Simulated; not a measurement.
Program: an electronic-structure code.

Input file:

```yaml
crystal:
  periodic: [false, false, false]
  atoms:
    - { symbol: Ge, position_ang: [-0.075678, -0.053814, -0.094249] }
    - { symbol: O, position_ang: [0.083864, -0.120912, 1.659388] }
    - { symbol: H, position_ang: [-0.74784, -0.311594, 2.116089] }
    - { symbol: O, position_ang: [1.543182, -0.092069, -0.76714] }
    - { symbol: H, position_ang: [2.125819, -0.691639, -0.278086] }
    - { symbol: Cl, position_ang: [-0.996439, 1.756077, -0.776507] }
    - { symbol: Cl, position_ang: [-1.279009, -1.71955, -0.756495] }
basis:
  gaussian: { orbitals: def2-SVP }
hamiltonian:
  xc: b3lyp
  dispersion: d4
md:
  timestep: 1.0
  n_steps: 25
  ensemble: langevin
  temperature: 500.0
  initial_velocities: maxwell_boltzmann
  seed: 431684
```

Command:

```bash
$ dft run input.yaml --threads 4 --pin off --max-ram 5120MiB --backend cpu --events-out ev --progress --plain --runs-dir out
```

Question: Does this input run?

Answer: The program refused the input.

```
Error: YAML parse error: error: line 19 column 13: unknown variant `langevin`, expected one of nve, nve_milne, nvt_langevin, nvt_nose_hoover, npt_langevin
  --> <input>:19:13
   |
17 |   timestep: 1.0
18 |   n_steps: 25
19 |   ensemble: langevin
   |             ^ unknown variant `langevin`, expected one of nve, nve_milne, nvt_langevin, nvt_nose_hoover, npt_langevin
20 |   temperature: 500.0
21 |   initial_velocities: maxwell_boltzmann
```

Timing: the B3LYP-D4/def2-SVP dynamics run behind this (7 atoms in its input) lasted 0.02 s of wall time on 4 threads of Arm Neoverse V1. The host was shared, so the time is rough. The program was a development build.
